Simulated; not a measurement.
A geometry optimisation was started from the structure below. F2H6Si3 (intended: SMILES F[SiH2][Si@@H](F)[SiH3]), torsions set: F1-Si2-Si3-Si5 = 180 deg, Si2-Si3-Si5-H9 = 0 deg.

```xyz
11

F      1.0688    -1.6031     2.5988
Si     1.1294    -0.4323     1.3870
Si    -0.6714    -0.6238     0.0819
F     -2.0632    -0.3989     1.0066
Si    -0.5805     0.9303    -1.5179
H      1.1465     0.9051     1.9977
H      2.3428    -0.6226     0.5787
H     -0.6961    -1.9603    -0.5304
H      0.6434     1.7277    -1.3506
H     -1.7581     1.8050    -1.4188
H     -0.5617     0.2729    -2.8330
```
Charge 0, spin multiplicity 1.

Q: Describe the outcome of relaxing it with PBE0/def2-TZVP, restricted.

A: After 30 energy evaluations the energy has fallen by 9.52 kcal/mol and the intended bonds are there. The end point (C1): minimum. The set torsions now read -170, -56°.

Final geometry:
```xyz
11

F      1.2307    -1.7925     2.4667
Si     1.2449    -0.6052     1.3867
Si    -0.7958    -0.4847     0.2237
F     -1.9668     0.0022     1.2191
Si    -0.6390     1.0024    -1.5887
H      1.5368     0.6614     2.1058
H      2.3376    -0.8814     0.4160
H     -1.1669    -1.8377    -0.2769
H     -0.2033     2.3485    -1.1316
H     -1.9498     1.1203    -2.2799
H      0.3714     0.4666    -2.5410
```

Another start of this set ends 0.23 kcal/mol lower at this level (same bonds; that end against this one: another conformation, F–Si–Si–Si torsions 47° against 170°; C1). Bonds are judged by distance (1.2 times the sum of covalent radii, 1.32 for bridging hydrogen, 1.5 where pieces are held stiffly; atoms across a flat four-ring of two O, N, S or halogen bridges, and doubly bridged s-block atoms, are not joined).
